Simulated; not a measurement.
Values are calculated unless marked as measured or tabulated.
Excited configurations of Lr: one electron is placed in a higher orbital outside [Rn] 5f14 7s2. The ground configuration is [Rn] 5f14 7s2 7p1. Code: a radial shooting solver on a logarithmic mesh with Libxc functionals. Model: Dirac Kohn-Sham, PBE, spin-unpolarised, spherical densities, finite nucleus; open shells fill j = l - 1/2 first; Fermi nuclear charge, rms radius 5.95 fm (estimated from 0.836 A^(1/3) + 0.57 fm). Excitation = E - E(ground); binding = E(ion) - E, where the ion is the core of charge +1; n* = 1/sqrt(2 binding) in atomic units, and the quantum defect is n - n*.

outer orbital,excitation (eV),binding (eV),n*,quantum defect
6d3/2,-0.175,4.889,1.668,4.332
6f5/2,3.790,0.924,3.838,2.162
7d3/2,3.205,1.509,3.002,3.998
7f5/2,4.068,0.647,4.587,2.413

The Delta-SCF ionisation energy is 4.714 eV (NIST Atomic Spectra Database: 4.96 eV, measured). Self-interaction in the functional shifts the binding energies and quantum defects, so they are the method's values and not measured ones. Spin polarisation and multiplet splitting are left out, so open shells lie too high by an amount that depends on their filling. A negative excitation energy means that this level of theory puts the configuration below the NIST ground configuration.

Beside tabulated values, note that spin-unpolarised runs miss the spin-polarisation part of the exchange energy of open shells.

Time and hardware: 6 timed runs behind this needed 0.19 to 0.27 s of wall time each (median 0.21 s), on one thread (processor not recorded).
